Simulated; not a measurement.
A set of 12 reactions (hydrogenolysis), with CCSD(T)/CBS values in kJ/mol:

```
                                                 reaction     ΔE
                          `NB(O)C=O` + H₂ → `NBO` + `C=O`  -19.5
                          `C=NC(C)O` + H₂ → `C=NCO` + CH₄  -46.2
                    `CC1=C(F)CC1` + H₂ → `FC1=CCC1` + CH₄  -48.9
   `CO[SiH](F)O[SiH2]Cl` + H₂ → `CO[SiH](F)O[SiH3]` + HCl   88.9
                        `C=CC(=C)O` + H₂ → `C=CC=C` + H₂O  -78.1
               `CN[SiH](F)OC` + H₂ → `CO[SiH2]F` + CH₃NH₂   58.2
`O[SiH2][O][GeH2][OH]` + H₂ → `[OH][GeH2][O][SiH3]` + H₂O   90.6
     `N[SiH2]C[SiH](N)Cl` + H₂ → `N[SiH2]C[SiH2]Cl` + NH₃   57.4
              `C[Si](Cl)(Cl)I` + H₂ → `C[SiH](Cl)Cl` + HI   67.8
                `BB(CF)[SiH2]O` + H₂ → `BB[SiH2]O` + `CF`  -34.8
                          `NC(F)OCF` + H₂ → `NCOCF` + H–F  -55.1
                          `BC(=C)CI` + H₂ → `C=CCI` + BH₃   10.4
```

Gas-phase electronic energies from the program, PBE0-D4/def2-TZVP geometries. CBS: MP2 limit from def2 TZ/QZ plus the TZ coupled-cluster correction, frozen cores. This one scheme is used for every species. DFT in def2-TZVPP. B3LYP here is the variant with VWN-RPA as its local correlation; programs differ in this. def2 core potentials past Kr. For Ge, I outer-core shells are correlated without core-valence functions, which leaves a few kJ/mol of doubt a bond. Scalar relativity is left out up to krypton. One conformer a species, not always the lowest. Close contacts that the SMILES don't draw, and that count in the energies: H···B 1.34 Å in `BB[SiH2]O`.

Q: Give the mean, mean absolute and largest difference (level minus CCSD(T)/CBS, kJ/mol) for: r2SCAN-D4, PBE0-D4, B3LYP-D4, ωB97X-V, ωB97M-V, B2PLYP, PBE, PBE0, B3LYP, CCSD/def2-TZVPP, CCSD(T)/def2-TZVPP, HF/def2-QZVPP, MP2/def2-QZVPP, SCS-MP2/def2-QZVPP. (An estimate is asked.)

A: The calculation gave: 
| level | mean | mean absolute | largest |
| --- | --- | --- | --- |
| r2SCAN-D4 | 5.5 | 5.9 | 18.7 |
| PBE0-D4 | 0.7 | 3.2 | 10.8 |
| B3LYP-D4 | 3.3 | 5.1 | 22.9 |
| ωB97X-V | 1.8 | 5.5 | 16.3 |
| ωB97M-V | 2.2 | 3.9 | 13.6 |
| B2PLYP | -2.7 | 6.3 | -12.6 |
| PBE | -2.6 | 7.1 | 13.7 |
| PBE0 | -4.7 | 6.9 | -11.0 |
| B3LYP | -6.3 | 11.1 | -22.2 |
| CCSD/def2-TZVPP | -4.6 | 6.8 | -18.5 |
| CCSD(T)/def2-TZVPP | -1.3 | 3.2 | -12.0 |
| HF/def2-QZVPP | -12.1 | 22.1 | 54.7 |
| MP2/def2-QZVPP | 3.5 | 5.6 | 13.1 |
| SCS-MP2/def2-QZVPP | -0.4 | 1.5 | -3.9 |

The largest T1 diagnostic in the set is 0.015, for `C=O` (customary mark 0.02).

CCSD(T)/CBS is a level of theory with its own doubt, and the functionals carry their triple-zeta basis error, so these figures describe this set and don't rank the functionals.

Wall-clock times of runs on species here (2 to 15 atoms): PBE0-D4/def2-TZVPP single point (35 runs), 0.05 to 8 s each on 2 to 4 threads, plus one NVIDIA H100 GPU for 4 of the runs; B97M-V/def2-TZVPP single point (22 runs), 0.15 to 22 s each on 2 to 4 threads; CCSD(T)/def2-QZVPP single point (12 runs), 0.15 to 39 s each on 2 threads, plus one NVIDIA H100 GPU for 2 of the runs; wB97M-V/def2-TZVPP single point (35 runs), 0.15 to 25 s each on 2 to 4 threads, plus one NVIDIA H100 GPU for 4 of the runs; MP2/def2-QZVPP single point (23 runs), 3.7 to 51 s each on 2 to 4 threads, plus one NVIDIA H100 GPU for 6 of the runs; PBE0-D4/def2-TZVP vibrational analysis (22 runs), 0.15 s to 5 min each on 2 to 4 threads. They ran on various AMD EPYC, Arm Neoverse and Intel Xeon processors (where recorded). Some hosts and some GPUs were shared with other jobs. The program was a development build.
